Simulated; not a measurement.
Reaction (substitution at a C–Ga bond): `C[CH](C)[GaH][CH](C)C` + `[NH2][Hf]([F])([Cl])[Cl]` → `CC(C)[NH][Hf]([F])([Cl])[Cl]` + `C[CH](C)[GaH2]`

Gas-phase electronic energies from the program, PBE0-D4/def2-TZVP geometries. CCSD(T)/CBS adds triple-zeta CCSD(T) − MP2 to the extrapolated MP2 energy (def2 sets, frozen cores). Functionals use def2-TZVPP. def2 core potentials past Kr. For Ga, Hf outer-core shells are correlated without core-valence functions, which leaves a few kJ/mol of doubt a bond. Scalar relativity is left out up to krypton. Each species was taken in one conformer, which may not be the lowest.

CCSD(T)/CBS gives +7.5 kcal/mol.

Task: Another level gave +6.3 kcal/mol. Which?
A. HF/def2-TZVPP
B. B97M-V/def2-TZVPP
C. revPBE/def2-TZVPP
D. r2SCAN-D4/def2-TZVPP

Result: D. r2SCAN-D4 6.3, HF/def2-TZVPP 4.8, revPBE 8.6, B97M-V 3.6 kcal/mol.

Largest T1 diagnostic among the species: 0.014.

Leaving LDA and LC-ωPBE aside and taking each functional with its dispersion term where it has one, the values, not all of them listed here, spread over 3.5 kcal/mol, from B97M-V to PBE-D4. LDA lies −3.2 kcal/mol from PBE without D4. From BLYP to BHLYP (50 % exact exchange), in def2-TZVPP and without D4, ΔE moves by −1.9 kcal/mol. At CCSD(T), def2-SVP lies −6.9 kcal/mol from the extrapolated value and def2-TZVPP −1.5 kcal/mol.

CCSD(T)/CBS has its own doubt, a few kJ/mol and more with outer-core shells, so smaller differences from it don't rank the levels.

Wall times of runs on species here (7 to 22 atoms): PBE-D4/def2-TZVPP single point (4 runs), 2.5 to 8.5 s each on 2 to 5 threads, plus one NVIDIA H100 GPU for 2 of the runs; PBE0-D4/def2-TZVP vibrational analysis (3 runs), 2 to 2.5 min each on 2 to 4 threads, plus one NVIDIA H100 GPU for one of the runs. They ran on various AMD EPYC, Arm Neoverse and Intel Xeon processors. The hosts and some GPUs were shared with other jobs. The program was a development build.
